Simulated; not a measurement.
GaH$_{5}$O$_{2}$Si (`O[SiH2][GaH][OH]`). Total charge 0; spin multiplicity 1.

```xyz
9

O    -1.006   -0.951   -1.267
Si    0.391   -1.259   -0.443
Ga    0.628    0.737    0.876
O    -0.860    1.597    0.298
H    -1.392   -0.093   -1.054
H     1.521   -1.483   -1.386
H     0.257   -2.497    0.374
H     1.504    1.486    1.938
H    -1.044    2.464    0.664
```

(1) List the harmonic frequencies (cm⁻¹, unscaled) at PBE0-D4/def2-TZVP. (An estimate is asked.)

(2) Is this a minimum?

(3) Give the ideal-gas thermochemistry at 298.15 K and 1 bar (rigid rotor, harmonic oscillator; point group Cs, symmetry number 1).

(4) And at 400, 500, 600, 800 and 1000 K?

Answers

(1) The calculation gave: 62, 101, 224, 317, 346, 419, 463, 512, 582, 653, 730, 777, 825, 881, 963, 1012, 1965, 2199, 2201, 3808, 3908.

(2) Yes, all 21 modes are real.

(3) Zero-point energy 137.3 kJ/mol; H(298) − E = 158.4 kJ/mol; entropy 351.7 J/(mol·K), of which translation 170.0, rotation 112.8, vibration 68.8; G(298) − E = 53.6 kJ/mol. Modes under 100 cm⁻¹ are hindered rotations or soft bends, so the harmonic entropy is rough.

(4) 
| T (K) | H − E (kJ/mol) | S (J/mol/K) | G − E (kJ/mol) |
| --- | --- | --- | --- |
| 400 | 170.6 | 386.7 | 16.0 |
| 500 | 184.1 | 416.6 | -24.2 |
| 600 | 198.6 | 443.1 | -67.3 |
| 800 | 229.9 | 488.0 | -160.5 |
| 1000 | 263.4 | 525.4 | -262.0 |

Wall times of runs on this molecule (9 atoms): PBE0-D4/def2-TZVP relaxation, 23 s; PBE0-D4/def2-TZVP vibrational analysis, 47 s. They ran on one NVIDIA H100 GPU, with 2 threads of AMD EPYC 7R13. The hosts and some GPUs were shared with other jobs. The program was a development build.
